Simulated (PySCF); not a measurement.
## NQR parameters of Au(SPMe3)(CN), C$_{4}$H$_{9}$AuNPS

Geometry:
```tsv
atom	x (Å)	y (Å)	z (Å)
Au1	1.291	-1.406	-2.038
S2	1.449	-1.553	0.333
P3	0.098	-0.099	0.675
C4	-1.549	-0.475	0.026
C5	-0.081	0.115	2.463
C6	0.575	1.510	0.000
H7	-2.263	0.313	0.306
H8	-1.875	-1.443	0.431
H9	-1.486	-0.556	-1.069
H10	-0.814	0.905	2.687
H11	-0.412	-0.835	2.906
H12	0.896	0.383	2.890
H13	0.634	1.430	-1.095
H14	1.570	1.774	0.387
H15	-0.158	2.280	0.285
C16	1.112	-1.235	-3.989
N17	0.984	-1.109	-5.139
```

Calculated values (PySCF 2.14 with density-fitted X2C routines): field gradients with picture change, PBE0/pcSseg-1 (x2c-TZVPall-2c with s functions decontracted on Au, pcSseg-1 with s functions decontracted on S, pcSseg-1 with s functions decontracted on P), 2c X2C, spin–orbit coupling included (SNSO), no solvent, Gaussian nuclear model, structure from PBE0-D3(BJ)/def2-SVP.

Quadrupole moments (barn): 197Au 0.547, 33S -0.0678, 14N 0.02044. Density functionals give field gradients at transition metals only roughly, most of all for d10 centres.

Question: Give Vzz, the asymmetry η and eQq/h.

Answer: 
| nucleus | atoms | Vzz (au) | η | eQq/h (MHz) |
| --- | --- | --- | --- | --- |
| 197Au | Au1 | -7.186 | 0.19 | -923.6 |
| 33S | S2 | 2.239 | 0.66 | -35.7 |
| 14N | N17 | -0.976 | 0.04 | -4.69 |

Question: Where would the pure NQR of 197Au at Au1 lie?

Answer: I = 3/2: ν = ½|eQq/h|(1 + η²/3)^½ = 465 MHz, an estimate for the free molecule; solids mostly lie some per cent lower.

Question: What do the heavy atoms' gradients become without picture change?

Answer: 
| atoms | with picture change | without |
| --- | --- | --- |
| Au1 | -7.186 | -10.163 |

Vzz in au. Without picture change the untransformed operator acts on decoupled orbitals, whose amplitude near the nucleus is too large.

Cost: the PySCF run behind this (17 atoms in its input) took 16 min (wall time) on one thread of Arm Neoverse V2, with a peak memory of 2.4 GiB. The host was shared, so the time is rough.
